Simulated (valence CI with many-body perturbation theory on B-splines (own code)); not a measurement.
# Fl XII: E2, M1 decay

Computed by valence CI with perturbative core correlation (CI+MBPT): three valence electrons over a frozen Dirac-Fock core [Rn] 5f14, radial functions for each j: 7 s, 7 p, 8 d, 6 f, 4 g, 1 h, with the one-electron correlation potential Σ1 (screened to all orders), the two-electron term Σ2, the three-electron term Σ3, Breit, model QED; selected single and double excitations, second order for the rest, scaled by the run's own slope (own B-spline code, finite nucleus).

No measured spectrum was set against this ion. As an estimate, terms of the open shell hold to 2 to 4 % of their energy, and close levels can change places. Excitations out of the core, of the other parity, are not computed and may begin above about 43.2 eV (a cautious bound); beyond it only levels of the ground parity were kept, without lifetimes. The start configuration was taken from a lighter ion of the sequence.

Lines 51 to 100 of 119 in falling wavelength, among levels below 43.233 eV, chosen from the decays that carry over 1 % of a level's rate. Wavelengths and rates use the calculated energies, so an error of 2000 cm⁻¹ moves a line at 1404 Å by 2.8 % and its rate by three times that or more. Electric multipoles are in the length gauge, E1 and E2 with the static RPA response of the core. Weak lines are less certain than strong ones. Lines between different terms over intervals too small for the method are left out, as are lines whose strength nearly cancels.

Levels are named by their leading jj configuration (3d3/2^4 stands for four electrons in 3d with j = 3/2), which in mixed levels can hold well under half, so a name can repeat and another be missing. Letters in brackets count levels of one name in rising energy.

| λ vac (Å) | Upper | Lower | Type | A (s⁻¹) | Branch % |
| --- | --- | --- | --- | --- | --- |
| 1404 | (6d5/2^3) J=5/2 | (6d3/2 6d5/2^2) J=3/2 [a] | M1 | 1.82e+03 | 28.1 |
| 1366 | (6d3/2 6d5/2^2) J=5/2 [b] | (6d3/2^2 6d5/2) J=5/2 [a] | M1 | 9.52e+01 | 6.6 |
| 1333 | (6d3/2 6d5/2^2) J=7/2 [b] | (6d3/2^2 6d5/2) J=5/2 [a] | M1 | 9.48e+01 | 7.9 |
| 1325 | (6d3/2^2 6d5/2) J=5/2 [b] | (6d3/2^3) J=3/2 | M1 | 2.03e+02 | 59.7 |
| 1325 | (6d3/2^2 6d5/2) J=5/2 [b] | (6d3/2^3) J=3/2 | E2 | 1.74e+01 | 5.1 |
| 1247 | (6d5/2^3) J=5/2 | (6d3/2 6d5/2^2) J=7/2 [a] | M1 | 9.63e+02 | 14.8 |
| 1220 | (6d3/2 6d5/2^2) J=3/2 [b] | (6d3/2^2 6d5/2) J=1/2 | M1 | 4.33e+01 | 1.5 |
| 1212 | (6d3/2 6d5/2^2) J=3/2 [b] | (6d3/2^2 6d5/2) J=7/2 | E2 | 9.39e+01 | 3.3 |
| 1148 | (6d3/2 6d5/2^2) J=3/2 [b] | (6d3/2^2 6d5/2) J=3/2 | M1 | 3.55e+02 | 12.3 |
| 1073 | (6d3/2 6d5/2^2) J=3/2 [b] | (6d3/2^2 6d5/2) J=5/2 [a] | M1 | 6.29e+02 | 21.8 |
| 1021 | (6d5/2^3) J=5/2 | (6d3/2^2 6d5/2) J=5/2 [b] | M1 | 9.03e+01 | 1.4 |
| 871.3 | (6d3/2 6d5/2^2) J=5/2 [b] | (6d3/2^3) J=3/2 | E2 | 6.68e+01 | 4.6 |
| 774.2 | (6d3/2 6d5/2 7s) J=7/2 [a] | (6d3/2 6d5/2^2) J=11/2 | E2 | 6.63e+02 | 1.7 |
| 741.2 | (6d3/2 6d5/2 7s) J=5/2 [a] | (6d3/2 6d5/2^2) J=5/2 [a] | E2 | 1.33e+03 | 3.1 |
| 735.6 | (6d3/2^2 7s) J=3/2 | (6d3/2^2 6d5/2) J=1/2 | E2 | 1.62e+03 | 7.0 |
| 735.1 | (6d3/2 6d5/2 7s) J=9/2 | (6d3/2 6d5/2^2) J=7/2 [b] | E2 | 7.80e+02 | 1.8 |
| 734.5 | (6d3/2 6d5/2 7s) J=5/2 [b] | (6d3/2 6d5/2^2) J=7/2 [b] | E2 | 1.16e+03 | 2.0 |
| 732.6 | (6d3/2^2 7s) J=3/2 | (6d3/2^2 6d5/2) J=7/2 | E2 | 2.10e+03 | 9.0 |
| 724.7 | (6d3/2 6d5/2 7s) J=5/2 [b] | (6d3/2 6d5/2^2) J=5/2 [b] | E2 | 8.38e+02 | 1.5 |
| 719.5 | (6d3/2 6d5/2 7s) J=5/2 [a] | (6d3/2 6d5/2^2) J=1/2 | E2 | 7.23e+02 | 1.7 |
| 717.7 | (6d3/2^2 7s) J=1/2 | (6d3/2^2 6d5/2) J=5/2 [b] | E2 | 9.56e+03 | 20.9 |
| 716.3 | (6d3/2 6d5/2 7s) J=7/2 [a] | (6d3/2 6d5/2^2) J=9/2 | E2 | 3.29e+03 | 8.3 |
| 711.8 | (6d3/2 6d5/2 7s) J=5/2 [a] | (6d3/2 6d5/2^2) J=3/2 [a] | E2 | 1.87e+03 | 4.4 |
| 710.5 | (6d3/2 6d5/2 7s) J=3/2 [a] | (6d3/2 6d5/2^2) J=5/2 [a] | E2 | 5.13e+03 | 11.7 |
| 709.0 | (6d3/2^2 7s) J=3/2 | (6d3/2^2 6d5/2) J=3/2 | E2 | 3.64e+03 | 15.7 |
| 704.1 | (6d3/2^2 7s) J=5/2 | (6d3/2^2 6d5/2) J=9/2 | E2 | 6.95e+03 | 18.0 |
| 698.5 | (6d3/2^2 7s) J=5/2 | (6d3/2^2 6d5/2) J=7/2 | E2 | 4.06e+03 | 10.5 |
| 693.4 | (6d3/2 6d5/2 7s) J=9/2 | (6d3/2 6d5/2^2) J=11/2 | E2 | 5.72e+03 | 12.8 |
| 692.6 | (6d3/2 6d5/2 7s) J=7/2 [a] | (6d3/2 6d5/2^2) J=7/2 [a] | E2 | 2.74e+03 | 6.9 |
| 690.5 | (6d3/2 6d5/2 7s) J=3/2 [a] | (6d3/2 6d5/2^2) J=1/2 | E2 | 9.41e+02 | 2.2 |
| 683.3 | (6d3/2 6d5/2 7s) J=3/2 [a] | (6d3/2 6d5/2^2) J=3/2 [a] | E2 | 1.07e+03 | 2.5 |
| 679.6 | (6d3/2^2 7s) J=3/2 | (6d3/2^2 6d5/2) J=5/2 [a] | E2 | 5.58e+03 | 24.0 |
| 677.0 | (6d3/2^2 7s) J=5/2 | (6d3/2^2 6d5/2) J=3/2 | E2 | 7.89e+02 | 2.0 |
| 669.1 | (6d3/2 6d5/2 7s) J=5/2 [a] | (6d3/2 6d5/2^2) J=7/2 [a] | E2 | 7.18e+03 | 17.0 |
| 664.1 | (6d3/2 6d5/2 7s) J=5/2 [b] | (6d3/2 6d5/2^2) J=3/2 [a] | E2 | 2.53e+03 | 4.4 |
| 650.1 | (6d3/2^2 7s) J=5/2 | (6d3/2^2 6d5/2) J=5/2 [a] | E2 | 3.20e+03 | 8.3 |
| 646.7 | (6d3/2 6d5/2 7s) J=9/2 | (6d3/2 6d5/2^2) J=9/2 | E2 | 3.14e+03 | 7.1 |
| 646.2 | (6d3/2 6d5/2 7s) J=5/2 [b] | (6d3/2 6d5/2^2) J=9/2 | E2 | 1.20e+04 | 20.9 |
| 643.9 | (6d3/2 6d5/2 7s) J=3/2 [a] | (6d3/2 6d5/2^2) J=7/2 [a] | E2 | 7.86e+02 | 1.8 |
| 626.8 | (6d3/2 6d5/2 7s) J=5/2 [b] | (6d3/2 6d5/2^2) J=7/2 [a] | E2 | 1.34e+03 | 2.3 |
| 616.9 | (6d3/2 6d5/2 7s) J=7/2 [a] | (6d3/2^2 6d5/2) J=5/2 [b] | E2 | 7.72e+02 | 1.9 |
| 598.2 | (6d3/2 6d5/2 7s) J=5/2 [a] | (6d3/2^2 6d5/2) J=5/2 [b] | E2 | 6.06e+02 | 1.4 |
| 578.0 | (6d3/2 6d5/2 7s) J=3/2 [a] | (6d3/2^2 6d5/2) J=5/2 [b] | E2 | 4.06e+03 | 9.3 |
| 577.1 | (6d3/2^2 7s) J=1/2 | (6d3/2^2 6d5/2) J=5/2 [a] | E2 | 6.27e+03 | 13.7 |
| 564.5 | (6d3/2 6d5/2 7s) J=9/2 | (6d3/2^2 6d5/2) J=5/2 [b] | E2 | 6.17e+03 | 13.9 |
| 564.2 | (6d3/2 6d5/2 7s) J=5/2 [b] | (6d3/2^2 6d5/2) J=5/2 [b] | E2 | 4.13e+03 | 7.2 |
| 542.8 | (6d3/2 6d5/2 7s) J=7/2 [a] | (6d3/2^2 6d5/2) J=9/2 | E2 | 2.21e+03 | 5.6 |
| 539.5 | (6d3/2 6d5/2 7s) J=7/2 [a] | (6d3/2^2 6d5/2) J=7/2 | E2 | 6.00e+03 | 15.1 |
| 529.9 | (6d3/2^2 7s) J=3/2 | (6d3/2^3) J=3/2 | E2 | 1.01e+04 | 43.5 |
| 528.3 | (6d3/2 6d5/2 7s) J=5/2 [a] | (6d3/2^2 6d5/2) J=9/2 | E2 | 1.67e+04 | 39.4 |

Timing: the calculation behind this took 1.9 min (wall time) on one thread of Intel Xeon at 2.3 GHz. The host was shared with other jobs.
